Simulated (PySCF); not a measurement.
Choosing a molecule for a target property.

Species are written as SMILES; each is one conformer at its optimised geometry, gas phase, non-relativistic unless stated; the electronic structure was computed with PySCF and density fitting.

The conformers computed, where there is a choice (atom-mapped SMILES and torsion angles):
- `[N:1]#[C:2][CH2:3]/[C:4](=[CH:5]/[SiH3:6])[CH2:7][SiH3:8]`: C2–C3–C4–C5 -115°, C3–C4–C7–Si8 81°
- `[CH:1]#[C:2][CH2:3][N:4]([CH2:5][CH2:6][CH3:7])/[N:8]=[CH:9]/[CH3:10]`: C2–C3–N4–C5 92°, C3–N4–C5–C6 -66°, N4–C5–C6–C7 -65°, C3–N4–N8–C9 -5°
- `[CH2:1]=[CH:2]/[C:3]([CH2:4][CH3:5])=[N:6]\[N:7]=[CH:8]\[CH2:9][CH3:10]`: C1–C2–C3–C4 1°, C2–C3–C4–C5 80°, C3–N6–N7–C8 -100°, N7–C8–C9–C10 118°
- `[N:1]#[C:2][CH2:3]/[CH:4]=[CH:5]\[CH2:6][SiH2:7][SiH3:8]`: C2–C3–C4–C5 -85°, C4–C5–C6–Si7 -91°, C5–C6–Si7–Si8 -55°
- `[CH2:1]=[CH:2][CH2:3][N:4](/[N:5]=[CH:6]\[CH3:7])[CH:8]1[CH2:9][CH2:10]1`: C1–C2–C3–N4 -121°, C2–C3–N4–N5 -92°, C3–N4–N5–C6 163°, C3–N4–C8–C9 63°

Question: Wanted: dipole moment above 3.6 D (PBE0/pcSseg-1) and HOMO energy below -7 eV (PBE0/pcSseg-1), at GFN2-xTB geometries. Which candidate meets both?
A. `C=C/C(CC)=N\N=C\CC`
B. `N#CC/C=C\C[SiH2][SiH3]`
C. `C#CCN(CCC)/N=C/C`
D. `N#CC/C(=C/[SiH3])C[SiH3]`

Answer: B. Computed values:
```
                 species  dipole moment  HOMO energy
        C#CCN(CCC)/N=C/C         1.29 D     -5.82 eV
      C=C/C(CC)=N\N=C\CC         1.63 D     -6.38 eV
N#CC/C(=C/[SiH3])C[SiH3]         3.35 D     -7.65 eV
  N#CC/C=C\C[SiH2][SiH3]         3.77 D     -7.48 eV
```

Question: Wanted: HOMO–LUMO gap above 5.7 eV (PBE0/pcSseg-1) and smallest rotational constant above 0.8 GHz (GFN2-xTB), at GFN2-xTB geometries. Which candidate meets both?
A. `C=C/C(CC)=N\N=C\CC`
B. `C(CN(/N=C/C)CCC)#C`
C. `N#CC/C(=C/[SiH3])C[SiH3]`
D. `C=CCN(/N=C\C)C1CC1`

Answer: B. Computed values:
| species | HOMO–LUMO gap | smallest rotational constant |
| --- | --- | --- |
| C=C/C(CC)=N\N=C\CC | 5.25 eV | 0.489 GHz |
| C=CCN(/N=C\C)C1CC1 | 6.12 eV | 0.741 GHz |
| C(CN(/N=C/C)CCC)#C | 6.51 eV | 0.844 GHz |
| N#CC/C(=C/[SiH3])C[SiH3] | 6.76 eV | 0.644 GHz |

Cost: 5 timed runs behind this (PBE0/pcSseg-1 NMR shielding; inputs of 19 to 24 atoms) took 21 s to 2.7 min of wall time each (median 58 s), on one thread of AMD EPYC 9B45 or Arm Neoverse V1 (where recorded). Some hosts were shared with other jobs.
